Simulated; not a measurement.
Values are calculated unless marked as measured or tabulated.
Initial-state core-level shifts of neutral bohrium when its valence configuration changes from [Rn] 5f14 6d5 7s2. Code: a radial shooting solver on a logarithmic mesh with Libxc functionals. Model: scalar-relativistic Kohn-Sham, SCAN, spin-polarised, spherical densities, finite nucleus; open shells are filled with parallel spins first (spin-orbit coupling, left out, can overturn this in heavy ions); meta-GGA in the generalised Kohn-Sham scheme; Fermi nuclear charge, rms radius 5.97 fm (estimated from 0.836 A^(1/3) + 0.57 fm). Shifts are changes of the shell-averaged eigenvalues in eV (positive: less bound); the change of the density at the nucleus, which sets a Mossbauer isomer shift, is in e/bohr^3, on a base of 2.566e+07.

| valence | 3p | 3d | 4f | 5d | density at nucleus |
|---|---|---|---|---|---|
| 5f14 6d6 7s1 | +1.268 | +1.276 | +1.264 | +1.274 | -827 |
| 5f12 6d5 7s2 7p2 | -24.246 | -24.209 | -23.844 | -20.880 | +1597 |
| 5f12 6d6 7s2 7p1 | -20.442 | -20.395 | -20.052 | -17.138 | +1395 |
| 5f13.5 6d5.5 7s2 | -4.092 | -4.079 | -4.011 | -3.337 | +294 |
| 5f14 6d7 | +2.277 | +2.292 | +2.272 | +2.282 | -1634 |
| 5f14 6d5 7s1 7p1 | -1.746 | -1.744 | -1.750 | -1.749 | -720 |
| 5f13 6d5 7s2 7p1 | -11.817 | -11.797 | -11.640 | -10.248 | +760 |
| 5f12 6d3 7s2 7p4 | -32.681 | -32.671 | -32.220 | -29.092 | +2203 |
| 5f14 6d5.5 7s1.5 | +0.648 | +0.652 | +0.646 | +0.652 | -414 |

Timing: 10 timed runs behind this needed 0.31 to 1.4 s of wall time each (median 0.4 s), on one thread (processor not recorded).
